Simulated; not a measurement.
Reactions of C2H10SiSn (`[CH3][SnH]([CH3])[SiH3]`).

Computed with an electronic-structure code on PBE0-D4/def2-TZVP structures; ΔE is electronic, products minus reactants. CCSD(T)/CBS is the MP2 limit (def2-TZVPP, def2-QZVPP) plus CCSD(T) − MP2 in def2-TZVPP, frozen cores. This one scheme is used for every species, atoms too. DFT in def2-TZVPP. B3LYP here is the variant with VWN-RPA as its local correlation; programs differ in this. No spin–orbit coupling; open shells (•) take unrestricted orbitals. Spin–orbit coupling would lower the free atoms: a little for C, Si; strongly for Sn. def2 core potentials past Kr. Bonds to Sn are less sure, by a few kJ/mol each and by 10 to 20 or more in all where they break to atoms, as the def2 sets lack core-valence functions. Each species was taken in one conformer, which may not be the lowest.

```csv
reaction,CCSD/CBS(def2) (kcal/mol),ωB97M-V (kcal/mol),B3LYP-D4 (kcal/mol),CCSD(T)/CBS(def2) (kcal/mol)
`[CH3][SnH]([CH3])[SiH3]` + `[AlH3]` → `[CH3][SnH]([CH3])[AlH2]` + SiH₄,-3.3,-2.7,-3.0,-3.3
`[CH3][SnH]([CH3])[SiH3]` → `C[CH]([SiH3])[SnH3]`,16.6,14.5,15.8,16.6
`[CH3][SnH]([CH3])[SiH3]` + `C#C` → `C#[C][SnH]([CH3])[CH3]` + SiH₄,-0.1,-0.1,1.0,-0.2
`[CH3][SnH]([CH3])[SiH3]` + HCl → `[CH3][SnH]([SiH3])[Cl]` + CH₄,-30.0,-30.4,-31.7,-29.5
`[CH3][SnH]([CH3])[SiH3]` → `[CH3][SnH2][CH3]` + `[SiH2]`,62.3,61.1,62.1,63.6
`[CH3][SnH]([CH3])[SiH3]` → `[CH3][SnH2][CH2][SiH3]`,5.5,4.6,6.0,5.5
`[CH3][SnH]([CH3])[SiH3]` + `C[O][Al]([OH])[OH]` → `C[O][Al]([OH])[O][SiH3]` + `[CH3][SnH2][CH3]`,-19.6,-19.7,-19.4,-18.6
`[CH3][SnH]([CH3])[SiH3]` + H₂ → `[CH3][SnH2][SiH3]` + CH₄,-10.2,-10.9,-11.2,-9.0
`[CH3][SnH]([CH3])[SiH3]` + `CC(F)CCl` → `[CH3][SnH]([SiH3])[Cl]` + `CCC(C)F`,-34.4,-34.0,-34.5,-33.5
`[CH3][SnH]([CH3])[SiH3]` → 2 C• + 10 H• + Si• + Sn•,1074.0,1079.2,1077.9,1085.0
```

Largest T1 diagnostic: 0.014, for `[SiH2]`.

Wall times of runs on species here (2 to 14 atoms): PBE0-D4/def2-TZVPP single point (19 runs), 0.05 to 4.3 s each on 2 to 4 threads, plus one NVIDIA H100 GPU for 5 of the runs; MP2/def2-QZVPP single point (12 runs), 3.3 to 34 s each on 2 to 4 threads, plus one NVIDIA H100 GPU for 5 of the runs. They ran on various AMD EPYC, Arm Neoverse and Intel Xeon processors (where recorded). Some hosts and some GPUs were shared, and the program was a development build.
